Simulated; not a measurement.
Single points on `Fc1cc(-c2sc(C(F)(F)F)cc2F)sc1-c1cc(F)c(-c2cc(F)c(C(F)(F)F)s2)s1`.

```yaml
crystal:
  periodic: [false, false, false]
  atoms:
    - {symbol: F, position_ang: [-1.343612, 0.032608, -3.613386]}
    - {symbol: C, position_ang: [-1.689463, 0.051068, -2.318765]}
    - {symbol: C, position_ang: [-3.033708, 0.120161, -1.899684]}
    - {symbol: C, position_ang: [-3.149153, 0.128685, -0.509619]}
    - {symbol: C, position_ang: [-4.348951, 0.193584, 0.282052]}
    - {symbol: S, position_ang: [-5.935706, 0.259180, -0.451434]}
    - {symbol: C, position_ang: [-6.716099, 0.302266, 1.102885]}
    - {symbol: C, position_ang: [-8.205988, 0.434459, 1.200157]}
    - {symbol: F, position_ang: [-8.622046, 1.697450, 0.937514]}
    - {symbol: F, position_ang: [-8.833293, -0.376514, 0.315543]}
    - {symbol: F, position_ang: [-8.629022, 0.117655, 2.443113]}
    - {symbol: C, position_ang: [-5.814925, 0.265557, 2.150512]}
    - {symbol: C, position_ang: [-4.483916, 0.203131, 1.672377]}
    - {symbol: F, position_ang: [-3.419483, 0.150179, 2.484759]}
    - {symbol: S, position_ang: [-1.569528, 0.048249, 0.253923]}
    - {symbol: C, position_ang: [-0.743108, 0.006007, -1.289000]}
    - {symbol: C, position_ang: [0.687855, -0.058911, -1.400795]}
    - {symbol: C, position_ang: [1.465556, -0.104493, -2.559847]}
    - {symbol: C, position_ang: [2.843867, -0.158076, -2.263967]}
    - {symbol: F, position_ang: [3.777325, -0.209595, -3.224222]}
    - {symbol: C, position_ang: [3.172812, -0.158230, -0.904979]}
    - {symbol: C, position_ang: [4.478975, -0.208590, -0.301321]}
    - {symbol: C, position_ang: [5.722394, -0.194168, -0.935921]}
    - {symbol: C, position_ang: [6.785323, -0.264592, -0.003201]}
    - {symbol: F, position_ang: [8.065930, -0.252563, -0.377558]}
    - {symbol: C, position_ang: [6.387578, -0.342425, 1.324106]}
    - {symbol: C, position_ang: [7.250857, -0.367063, 2.543187]}
    - {symbol: F, position_ang: [7.796010, 0.845190, 2.813408]}
    - {symbol: F, position_ang: [6.528311, -0.732795, 3.631823]}
    - {symbol: F, position_ang: [8.276901, -1.236438, 2.407300]}
    - {symbol: S, position_ang: [4.653790, -0.320843, 1.438198]}
    - {symbol: S, position_ang: [1.697146, -0.079537, 0.034653]}
    - {symbol: H, position_ang: [-3.881045, 0.163043, -2.596247]}
    - {symbol: H, position_ang: [-6.092679, 0.279805, 3.211315]}
    - {symbol: H, position_ang: [1.057986, -0.100181, -3.576420]}
    - {symbol: H, position_ang: [5.863090, -0.133272, -2.020481]}
basis:
  gaussian: {orbitals: def2-SVP, fitting: {mean_field: def2-universal-jkfit}, initial_orbitals: start.molden}
hamiltonian: {xc: {text: "exchange = 0.85*pbe_x + 0.15*exact_x\ncorrelation = pbe_c"}}
scf: {omitted_lower_state_checks: [starts]}
output: {orbitals: {seedname: orbitals}}
```

The file start.molden holds the orbitals of an earlier run on this structure, at another level or in another basis.

```sh
$ dft run in.yaml --threads 2 --pin off --events-out ev --progress --plain --max-ram 32768MiB --backend cuda --devices 0, --max-vram 18GiB
```

It prints (some lines left out):

```
Functional definition: unnamed
2704 factors; integrals over basis functions are off by at most 2.0e-1 eV
mean field evaluation 1: about -89127.4918 eV, gradient 2.0e1 eV
mean field evaluation 2: about -89128.3669 eV, gradient 6.6e-1 eV
mean field evaluation 4: about -89128.3548 eV, gradient 1.1e-1 eV
mean field evaluation 8: about -89128.3549 eV, gradient 2.7e-5 eV
mean field -89128.35486157 eV, -3275.4066277940 hartree, gradient 2.7e-5 eV, S^2 0.000000; 0 other end points of the search recorded, 0 dependent functions left out
reference -89128.35490624 eV, -3275.4066294355 hartree; 133, 133 occupied and 351, 351 virtual orbitals, 2704 factors
Total energy: -89128.35490624 eV, -3275.4066294355 hartree
Checks for a lower state left out: starts
```

It took 4.4 s on 2 threads of AMD EPYC 7R13 on a shared host and a share (18 GiB) of an NVIDIA H100 80GB HBM3, peak host memory 0.96 GiB.

The first input with `gaussian: {orbitals: def2-TZVP, fitting: {mean_field: def2-universal-jkfit}, initial_orbitals: start.molden}`, `hamiltonian: {xc: {name: revPBE}, dispersion: d4}` (abridged; 7.5 s):

```
Functional definition: revPBE
mean field -89238.22725151 eV, -3279.4443636502 hartree, gradient 1.8e-5 eV, S^2 0.000000
Total energy: -89243.24594660 eV, -3279.6287972929 hartree
Checks for a lower state left out: starts
```

First input, but with `hamiltonian: {xc: pbe, dispersion: d4}` (abridged; 6 s):

```
Functional definition: PBE
mean field -89126.35593822 eV, -3275.3331687157 hartree, gradient 1.4e-5 eV, S^2 0.000000
Total energy: -89128.08774097 eV, -3275.3968112928 hartree
Checks for a lower state left out: starts
```

As the first input, with `gaussian: {orbitals: 6-31G}`, `hamiltonian: {xc: {name: B3LYP}, dispersion: d4}` (abridged; 5.5 s):

```
Functional definition: B3LYP
mean field evaluation 16: about -89222.5620 eV, gradient 1.3e-3 eV
mean field -89222.56195994 eV, -3278.8686748030 hartree, gradient 7.0e-5 eV, S^2 0.000000
Total energy: -89225.31690898 eV, -3278.9699173132 hartree
Checks for a lower state left out: starts
```

As the first input, with `hamiltonian: {xc: {text: "exchange = 0.50*pbe_x + 0.50*exact_x\ncorrelation = pbe_c"}}` (abridged; 7.5 s):

```
Functional definition: unnamed
mean field -89134.41900968 eV, -3275.6294811267 hartree, gradient 6.6e-5 eV, S^2 0.000000
Total energy: -89134.41903534 eV, -3275.6294820696 hartree
Checks for a lower state left out: starts
```

Geometry: PBE-D4/def2-SVP.

B3LYP takes the VWN-RPA correlation. Single mean-field runs in def2-SVP, def2-TZVP are fitted with def2-universal-jkfit.
